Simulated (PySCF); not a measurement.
3-silylpropylsilane (C₃H₁₂Si₂), SMILES [SiH3]CCC[SiH3].

Coordinates come from a ωB97X-D3(BJ)/def2-SVP optimisation. Other conformers were not sampled.

Two levels are set side by side: TDA-PBE/def2-SVPD (PySCF) and TDA-LC-ωPBE/def2-SVPD (PySCF). Vertical, same geometry. The lowest singlet is HOMO→LUMO 99 % with PBE and HOMO→LUMO 53 %, HOMO→LUMO+1 31 % with the other functional; states are paired by order. Differences are taken from unrounded values.

| quantity | TDA-LC-ωPBE |
|---|---|
| lowest singlet excitation (eV) | 8.57 |
| lowest triplet excitation (TDA) (eV) | 8.05 |

Question: What does TDA-PBE give, and how far is it from TDA-LC-ωPBE? (The exact figures need the calculation; the answer reports its results.)

Answer: 
```
quantity                              TDA-PBE  TDA-PBE minus TDA-LC-ωPBE
------------------------------------  -------  -------------------------
lowest singlet excitation (eV)           6.79                      -1.78
lowest triplet excitation (TDA) (eV)     6.59                      -1.46
```

Functionals without exact exchange tend to place singlet excitations lower, as here. Differences between two approximate levels are no errors against the true value.

Rough cost on one machine, each run with all the roots and properties that it gave: TDA-LC-ωPBE against TDA-PBE about 4 times.
